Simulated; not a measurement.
Gas-phase electronic energies from the program, PBE0-D4/def2-TZVP geometries. CCSD(T)/CBS is the MP2 limit (def2-TZVPP, def2-QZVPP) plus CCSD(T) − MP2 in def2-TZVPP, frozen cores. This one scheme is used for every species. Functionals use def2-TZVPP. B3LYP here is the variant with VWN-RPA as its local correlation; programs differ in this. def2 core potentials past Kr. For Te outer-core shells are correlated without core-valence functions, which leaves a few kJ/mol of doubt a bond. Each species was taken in one conformer, which may not be the lowest.

Reaction (redistribution): `CO[SiH2]CCl` + `NB(F)[TeH]` → `ClC[SiH2][TeH]` + `COB(N)F`

Is it downhill or uphill in electronic energy at CCSD(T)/CBS, and by how much? (Best estimate.)

The program gave: Downhill: ΔE = -52.9 kJ/mol.

What do these levels give: r2SCAN-D4, PBE0-D4, ωB97X-V, B2PLYP, PBE, r2SCAN, B3LYP, MP2/def2-TZVPP, CCSD/def2-TZVPP, CCSD(T)/def2-TZVPP, HF/def2-QZVPP, CCSD/CBS(def2)? (Best estimate.)

The program gave: r2SCAN-D4 -55.4, PBE0-D4 -59.1, ωB97X-V -51.3, B2PLYP -52.5, PBE -58.0, r2SCAN -55.8, B3LYP -54.7, MP2/def2-TZVPP -50.3, CCSD/def2-TZVPP -52.1, CCSD(T)/def2-TZVPP -51.0, HF/def2-QZVPP -57.3, CCSD/CBS(def2) -54.0 kJ/mol.

Largest T1 diagnostic among the species: 0.012.

In def2-TZVPP, CCSD(T) changes the Hartree–Fock value by +7.0 kJ/mol (the triples alone add +1.1 kJ/mol) and MP2 changes it by +7.7 kJ/mol.

Wall-clock times of runs on species here (7 to 12 atoms): PBE0-D4/def2-TZVPP single point (4 runs), 2.7 to 4.3 s each; PBE0-D4/def2-TZVP vibrational analysis (2 runs), 91 s to 2.7 min each. They ran on 2 to 4 threads of various AMD EPYC and Arm Neoverse processors. The hosts were shared with other jobs. The program was a development build.
